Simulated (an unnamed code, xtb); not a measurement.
One start, two levels: GaI2 (intended: SMILES [I][Ga][I]), all coordinates scaled by 0.88.

```xyz
3

Ga    -0.2727     0.7001    -0.2083
I     -1.6651    -1.1369    -0.1974
I      1.9378     0.4368     0.4057
```
Charge 0, spin multiplicity 2.

With GFN2-xTB in xtb 6.7.1 the first stationary point (minimum) lies 132.9 kJ/mol below the start; the intended bonds are there; point group C2v.

Question: What does B3LYP (VWN5)/def2-TZVP with def2 ECPs, unrestricted as run in the unnamed code give from the same start?

Answer: The same connectivity: the first stationary point (minimum) lies 73.8 kJ/mol below the start; the intended bonds are there; point group C2v.
Bonds (Å): Ga1–I2 2.573, Ga1–I3 2.573; angles (°): I2–Ga1–I3 123.5. Spin–orbit coupling is left out, which matters for heavy atoms.
GFN2-xTB: This xTB method has no spin polarisation; the multiplicity only sets the occupations.
B3LYP (VWN5): <S²> = 0.75. Bonds are judged by distance (1.2 times the sum of covalent radii, 1.32 for bridging hydrogen, 1.5 where pieces are held stiffly; atoms across a flat four-ring of two O, N, S or halogen bridges, and doubly bridged s-block atoms, are not joined).
